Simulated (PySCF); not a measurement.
How methods differ on the ionisation energy of Es⁸⁵⁺

Es⁸⁵⁺ [Ne] 3s2 3p2 (3P) → Es⁸⁶⁺ [Ne] 3s2 3p1 (2P), as a difference of total energies. Computed with PySCF 2.14 in an uncontracted even-tempered set (16 s from 32 bohr⁻², ratio 2.5; 13 p from 42 bohr⁻², ratio 2.5; 4 d from 160 bohr⁻², ratio 2.7; 4 f from 240 bohr⁻², ratio 2.7), with scalar relativity by spin-free X2C-1e. Correlated levels: outer shells: 1s2 frozen; virtual orbitals above 40 to 60 times the deepest correlated orbital energy dropped. The calculations carry no spin-orbit coupling.

```tsv
method	ionisation energy (eV)
UHF	12752.4
LDA	12752.0
PBE	12754.6
PBE0	12754.4
r2SCAN	12755.8
PBEsol	12752.9
MN15	12769.8
MP2 (outer shells)	12753.3
SCS-MP2 (outer shells)	12753.1
```

Spin-orbit coupling is strong in these open shells (close to jj coupling). The scalar numbers leave it out and a first-order estimate fails, so it can dominate the gap to the real levels.

Breit and QED terms and the two-electron picture change are absent.

For comparison: 13810 ± 220 eV (theoretical estimate listed by NIST; NIST Atomic Spectra Database, ionization energies).
